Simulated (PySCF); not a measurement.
The numbers below are computed, except where a source is named.
**CH9GeSi2**

The system: CH9GeSi2, a small molecule (built as: Si site whose three back bonds go to CH2SiH3, GeH3, H); neutral, doublet. The structure, one conformer, was relaxed in the gas phase by PBE0-D3(BJ)/def2-SVP. No frequency run checks that it is a minimum.

SMILES: [SiH3]C[SiH][GeH3]

```xyz
13

Si   -0.592    0.052    1.363
C    -1.395   -0.086   -0.341
Si   -0.416    0.784   -1.700
Ge    1.586   -0.908    1.446
H    -0.579    1.487    1.805
H    -1.499   -1.151   -0.609
H    -2.411    0.343   -0.299
H    -1.115    0.688   -3.020
H     0.933    0.152   -1.830
H    -0.232    2.228   -1.359
H     1.566   -2.254    0.693
H     2.665   -0.012    0.803
H     1.993   -1.172    2.907
```
Atoms count from 1 in this order.

EPR values by unrestricted B3LYP, IGLO-III on C Si, def2-TZVP-core on Ge, pcH-1 on H (-core: s and p functions uncontracted, three tight s functions added).

**Question.** Predict g and the largest hyperfine couplings. Where does the spin sit?

**Answer.** g = 2.0014, 2.0034, 2.0061. The spin sits on Si1 (91 %, bonded to 1 C + 1 Ge + 1 H) by Mulliken populations.
```csv
atom,isotope,isotropic (MHz),"dipolar, principal values (MHz)"
Si1,29Si,-450.7,"-158.9, 79.3, 79.6"
H12,1H,78.5,"-1.7, -0.5, 2.2"
Si3,29Si,-61.2,"-8.0, 3.3, 4.7"
H5,1H,31.9,"-9.2, 1.1, 8.1"
H8,1H,29.2,"-1.1, -0.5, 1.6"
Ge4,73Ge,-17.2,"-4.0, 1.4, 2.6"
```

**Question.** How do the isotropic couplings move with BHandHLYP?

**Answer.** Si1 -450.7 to -485.7 MHz, H12 78.5 to 75.9 MHz, Si3 -61.2 to -57.1 MHz, H5 31.9 to 32.4 MHz.

Hyperfine couplings lack scalar relativity, which matters from Cu on.

Run times: of two timed runs behind this (inputs of 13 atoms), the shorter took 2 min of wall time and the longer 2.2 min, on one thread of Arm Neoverse V1. The hosts were shared, so the times are rough.
